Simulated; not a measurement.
Task: Neutral seaborgium: order these configurations by energy. All-electron calculation, non-relativistic Kohn-Sham, PBE, spin-polarised, spherical densities, point nucleus. Program: a radial shooting solver on a logarithmic mesh with Libxc functionals. Open shells are filled with parallel spins first. [Rn] 5f14 6d3 7s2 7p1; [Rn] 5f14 6d4 7s1 7p1; [Rn] 5f14 6d4 7s2; [Rn] 5f14 6d5 7p1; [Rn] 5f14 6d5 7s1; [Rn] 5f14 6d6.

Result: From the lowest, in eV above it: [Rn] 5f14 6d5 7s1 0.000; [Rn] 5f14 6d6 1.528; [Rn] 5f14 6d5 7p1 2.792; [Rn] 5f14 6d4 7s2 3.308; [Rn] 5f14 6d4 7s1 7p1 4.914; [Rn] 5f14 6d3 7s2 7p1 9.682.

Cost: 6 timed runs behind this took 0.31 to 3.9 s of wall time each (median 0.34 s), on one thread (processor not recorded).
